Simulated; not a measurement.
The same group exchange along the group Mg, Zn, Cd.

Isolated molecules relaxed with PBE0-D4/def2-TZVP; ΔE leaves out vibrations. CBS: MP2 limit from def2 TZ/QZ plus the TZ coupled-cluster correction, frozen cores. DFT in def2-TZVPP. def2 core potentials past Kr. For Cd, Mg outer-core shells are correlated without core-valence functions, which leaves a few kJ/mol of doubt a bond. Scalar relativity is left out up to krypton. Each species was taken in one conformer, which may not be the lowest.

| reaction | CCSD(T)/CBS(def2) (kJ/mol) |
| --- | --- |
| `[OH][Mg][O][SiH3]` + `COC=O` → `C[O][Mg][OH]` + `O=CO[SiH3]` | ? |
| `[OH][Zn][O][SiH3]` + `COC=O` → `C[O][Zn][OH]` + `O=CO[SiH3]` | 55 |
| `[OH][Cd][O][SiH3]` + `COC=O` → `C[O][Cd][OH]` + `O=CO[SiH3]` | 53 |

Task: Fill in the missing values. (Estimate.)

Result: the program gave: `[OH][Mg][O][SiH3]` + `COC=O` → `C[O][Mg][OH]` + `O=CO[SiH3]`: +62.8 kJ/mol.

Largest T1 diagnostic: 0.017, for `C[O][Zn][OH]`.

Wall-clock times of runs on species here: PBE0-D4/def2-TZVP vibrational analysis (8 runs), 53 to 90 s each. They ran on 2 to 4 threads of various AMD EPYC and Arm Neoverse processors (where recorded). Some shared hosts; development build.
